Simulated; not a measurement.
CH6GaSSb, SMILES `[SH][GaH][CH2][SbH2]`, relaxed with RKS PBE0-D4/def2-TZVP in the Gaussian-basis code of the program from a GFN2-xTB geometry. The force threshold is 0.005 eV/Å; the program also tests the step.

Total charge 0; spin multiplicity 1. Sb takes the def2 core potential.

Start:

```xyz
10

S    -1.739   -2.017   -0.525
Ga   -0.009   -0.721   -1.033
C     1.102    0.186    0.384
Sb   -0.374    0.837    1.837
H    -1.955   -2.331   -1.800
H     0.235   -0.493   -2.583
H     1.808   -0.486    0.877
H     1.650    1.044   -0.006
H     0.499    2.259    2.209
H    -1.216    1.723    0.639
```

(1) By how much does the energy fall, and how many steps does the optimiser take? (An estimate is asked.)

(2) Which bonds change most? (An estimate is asked.)

(3) Give the relaxed structure. (Best estimate.)

Results:

(1) Computed: 19.05 kJ/mol, in 28 steps, 1 of them rejected.

(2) Computed: Ga2–C3 from 2.017 to 1.947 Å; Ga2–H6 from 1.586 to 1.561 Å; S1–H5 from 1.331 to 1.342 Å; Sb4–H10 from 1.711 to 1.722 Å.

(3) The calculation gave: 
```xyz
10

S    -1.234   -2.277   -0.776
Ga    0.003   -0.451   -0.927
C     1.135   -0.087    0.614
Sb   -0.013    1.324    1.813
H    -1.911   -2.052   -1.913
H    -0.157    0.470   -2.177
H     1.333   -0.959    1.235
H     2.075    0.409    0.371
H     0.272    2.631    0.745
H    -1.504    0.992    1.016
```

Wall times of runs on this molecule (10 atoms): PBE0-D4/def2-TZVP relaxation, 2.9 min; PBE0-D4/def2-TZVP vibrational analysis, 4.4 min. They ran on 4 threads of Arm Neoverse V1. The hosts were shared, and the program was a development build.
